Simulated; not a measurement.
Input (PBE0/def2-QZVPP): A basis named .json is the Basis Set Exchange file of that set.

Input:
```yaml
crystal:
  periodic: [false, false, false]
  atoms:
    - {symbol: Be, position_ang: [-0.28147422, 0.00597278, 0.16614737]}
    - {symbol: H, position_ang: [0.98409984, -0.59325155, 0.40208507]}
    - {symbol: H, position_ang: [0.14179705, 0.56936044, -1.06667454]}
basis:
  gaussian:
    orbitals: def2-QZVPP.json
hamiltonian:
  xc: {name: PBE0}
total_charge: 1
magnetization: {spin_polarized: true, initial_magnetization: 1}
```

Output:

```
WARN dft: RAYON_NUM_THREADS=1 ignored (pool sized by the plan → 1); use --threads N
Functional definition: PBE0
integrals: 0.01 GiB planned
296 factors; their error is unknown
mean field: 0.20 GiB planned
mean field evaluation 1: about -420.2102 eV, gradient 7.3e0 eV
mean field evaluation 2: about -420.5669 eV, gradient 1.5e0 eV
mean field evaluation 4: about -420.5861 eV, gradient 5.3e-2 eV
mean field evaluation 8: about -420.5840 eV, gradient 2.1e-3 eV
mean field -420.58396748 eV, -15.4561757230 hartree, gradient 1.8e-5 eV, S^2 0.759098; 0 other end points of the search recorded, 0 dependent functions left out
reference -420.58399301 eV, -15.4561766609 hartree; 3, 2 occupied and 93, 94 virtual orbitals, 296 factors
Total energy: -420.58399301 eV, -15.4561766609 hartree
```
